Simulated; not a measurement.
Reactions of `[SiH3][O][Cd][Cl]`.

Calculated with an electronic-structure code (gas phase, PBE0-D4/def2-TZVP geometries, no zero-point term in ΔE). CCSD(T)/CBS adds triple-zeta CCSD(T) − MP2 to the extrapolated MP2 energy (def2 sets, frozen cores). This one scheme is used for every species. Double bonds are as drawn, so ΔE can hold a change between cis and trans. Functionals use def2-TZVPP. Elements past krypton have def2 core potentials. For Br, Cd outer-core shells are correlated without core-valence functions, which leaves a few kJ/mol of doubt a bond. Scalar relativity is left out up to krypton. Each species was taken in one conformer, which may not be the lowest.

| reaction | CCSD/CBS(def2) (kJ/mol) | B2PLYP (kJ/mol) | PBE-D4 (kJ/mol) | HF/CBS(def2) (kJ/mol) | CCSD(T)/CBS(def2) (kJ/mol) |
| --- | --- | --- | --- | --- | --- |
| `[SiH3][O][Cd][Cl]` + `COB(F)Br` → `[Cl][Cd][Br]` + `COB(F)O[SiH3]` | -183 | -174 | -162 | -215 | -176 |
| `[SiH3][O][Cd][Cl]` + `C=CNC` → `C=CN(C)[SiH3]` + `[OH][Cd][Cl]` | 53 | 57 | 43 | 80 | 49 |
| `[SiH3][O][Cd][Cl]` + `NC(O)=S` → `OC(=S)N[SiH3]` + `[OH][Cd][Cl]` | 53 | 56 | 41 | 79 | 49 |
| `[SiH3][O][Cd][Cl]` + `B/C=C/O` → `[OH][Cd][Cl]` + `B/C=C/O[SiH3]` | 34 | 34 | 31 | 44 | 33 |

Largest T1 diagnostic: 0.016, for `NC(O)=S`.

Wall times of runs on species here: CCSD(T)/def2-TZVPP single point (11 runs), 2.2 s to 5.4 min each. They ran on 2 to 4 threads of various AMD EPYC, Arm Neoverse and Intel Xeon processors (where recorded), plus one NVIDIA H100 GPU for one of the runs. Some shared hosts and GPUs; development build.
